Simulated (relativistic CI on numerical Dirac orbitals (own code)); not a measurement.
Es³²⁺: sensitivity of the levels to the model

Base calculation: Dirac-Coulomb-Breit CI, orbitals from a KLI potential per configuration, a model potential for QED, unscaled Slater integrals.

CI space (outside the closed core [Kr] 4d10): 4f14 5s2 5p5, 4f14 5s 5p6, 4f14 5s2 5p4 5d, 4f14 5s 5p5 5d, 4f14 5s2 5p4 5f, 4f14 5s2 5p4 5g, 4f14 5s 5p5 5f, 4f13 5s2 5p6, 4f14 5p6 5d, 4f14 5s2 5p4 6s, 4f14 5s 5p4 5d2, 4f14 5s2 5p3 5d 5f, 4f14 5s 5p5 5g. Double excitations out of closed p, d and f shells are left out; levels of such configurations are missing from the list, as are those of other unlisted configurations, and high levels can miss mixing partners.

Variants: (1) valence Slater integrals scaled by 0.9; (2) non-relativistic limit; (3) only the first 3 configurations. Shifts of the energy above 4f14 5s2 5p5 2P°_3/2, in cm⁻¹, for the lowest level and the first level of each name with at least 55 % of one term (blank where a level changes its place among those of its configuration and J or its character, or is not in the variant):

```
                   Level     Base    Δ(1)      Δ(2)    Δ(3)
    4f14 5s2 5p5 2P°_3/2        0       0         0       0
    4f14 5s2 5p5 2P°_1/2   893561    +735   -893560   +3363
  4f14 5s2 5p4 5d 2D_3/2  1043543    -994             +8371
  4f14 5s2 5p4 5d 4F_9/2  1131018   +5448   -227121   +8932
      4f14 5s 5p6 2S_1/2  1582117   +8680  -1057106  +19541
  4f14 5s2 5p4 5d 4D_1/2  1827210  +10422            +12743
  4f14 5s2 5p4 5d 2G_7/2  1884791   +4648            +14294
  4f14 5s2 5p4 5d 2G_9/2  2037514   +5030  -1097989  +13114
 4f14 5s2 5p4 5f 4D°_1/2  2430380   +3501   -183858        
 4f14 5s2 5p4 5f 2G°_9/2  2464749   +2663                  
4f14 5s2 5p4 5f 4G°_11/2  2477265   +1394   -256431        
  4f14 5s 5p5 5d 4P°_1/2  2542509   +8624  -1088779        
  4f14 5s 5p5 5d 4P°_3/2  2578298   +5147  -1124569        
  4f14 5s 5p5 5d 2P°_1/2  2688917   -6507
```

At this charge energies of transitions that change n are usually good to better than 1 %, and those within a shell (Δn = 0) to a few per cent.

Ionisation energy from the two ground configurations alone: base 1091.25 eV. The NIST ASD value (theoretical) is 1100 eV.

LS names give the leading component of a level, which can be under half, so a name can repeat, a term be missing and a line seem to break the LS rules.

Timing: 4 timed runs behind this needed 0.33 to 1.9 s of wall time each, on one thread of Intel Xeon Platinum 8259CL (Skylake/Cascade Lake). The hosts were shared with other jobs, which can slow a run.
